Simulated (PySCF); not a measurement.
## Two-photon absorption: `InChI=1S/C5H2Cl2/c1-2-5(7)3-4-6/h1,4H`

Molfile (atoms numbered from 1):
```
C5H2Cl2
     RDKit          3D

  9  8  0  0  0  0  0  0  0  0999 V2000
   -2.5727    0.7922   -0.1800 C   0  0  0  0  0  0  0  0  0  0  0  0
   -1.5878    0.1214    0.0432 C   0  0  0  0  0  0  0  0  0  0  0  0
   -0.4394   -0.6722    0.3072 C   0  0  0  0  0  0  0  0  0  0  0  0
   -0.7516   -2.2712    0.9448 Cl  0  0  0  0  0  0  0  0  0  0  0  0
    0.7970   -0.2715    0.0981 C   0  0  0  0  0  0  0  0  0  0  0  0
    2.0202    0.1273   -0.1181 C   0  0  0  0  0  0  0  0  0  0  0  0
    2.9797    0.9459    1.0672 Cl  0  0  0  0  0  0  0  0  0  0  0  0
   -3.4447    1.3891   -0.3760 H   0  0  0  0  0  0  0  0  0  0  0  0
    2.5335   -0.0272   -1.0728 H   0  0  0  0  0  0  0  0  0  0  0  0
  1  2  3  0
  2  3  1  0
  3  4  1  0
  3  5  2  0
  5  6  2  0
  6  7  1  0
  1  8  1  0
  6  9  1  0
M  END
```

Theory: TDDFT CAM-B3LYP/def2-TZVPD excited states, vertical, gas phase in PySCF 2.14.0. Geometry: PBE0-D3(BJ)/def2-SVP.

Problem. How strongly do the lowest singlets absorb one photon, and two photons of half the energy?

Solution. δ for parallel linear polarisation; σ at the peak of a Lorentzian of half width 0.1 eV, single beam; Ω is circular over linear.
```csv
state,E (eV),f,photon λ (nm),δ (au),σ (GM),Ω,main
S1,4.58,0.000,542,<0.1,0.00,–,"HOMO→LUMO+1 0.81, HOMO−1→LUMO 0.14"
S2,4.69,0.000,528,<0.1,0.00,–,"HOMO−1→LUMO 0.81, HOMO→LUMO+1 0.14"
S3,5.21,0.197,476,97.8,0.97,0.63,"HOMO→LUMO 0.77, HOMO−1→LUMO+1 0.11"
S4,5.50,0.000,451,<0.1,0.00,–,HOMO−2→LUMO 0.89
S5,6.21,0.507,399,68.1,0.96,0.82,HOMO−1→LUMO+1 0.64
S6,6.22,0.043,398,16.6,0.23,1.04,"HOMO−3→LUMO+1 0.43, HOMO→LUMO+7 0.23"
```

Timing: the PySCF run behind this (9 atoms in its input) needed 46 s on one thread of AMD EPYC 9R45. The host was shared with other jobs.
